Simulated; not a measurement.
The gradient vanishes at this geometry of [La(OH)2]+ (point group D∞h).

```xyz
5

La     0.0000     0.0000     0.0000
O     -0.3754     0.0000     2.1171
H     -0.5445     0.0000     3.0736
O      0.3754     0.0000    -2.1171
H      0.5445     0.0000    -3.0736
```
Charge +1, spin multiplicity 1.

Question: A frequency calculation with PBE-D3(BJ)/def2-TZVP with def2 ECPs, restricted as run follows. What does it show?

Answer: Saddle of order 2, 125i, 125i cm⁻¹. Harmonic wavenumbers (cm⁻¹): 125i, 125i, 556, 556, 586, 609, 616, 616, 3737, 3739. The lowest imaginary mode moves mainly H3, H5, O4, O2. Stepping along it and relaxing lowers the energy by 14.2 kcal/mol: the bonds are kept, in a shape that is bent, 109° (that point against this one: La–O 2.09 against 2.15 Å; sorted bond angles differing by up to 71°), and the point group is then C2v (minimum). The finite-difference Hessian keeps the D3 coordination weights fixed. Spin–orbit coupling is left out, which matters for heavy atoms.
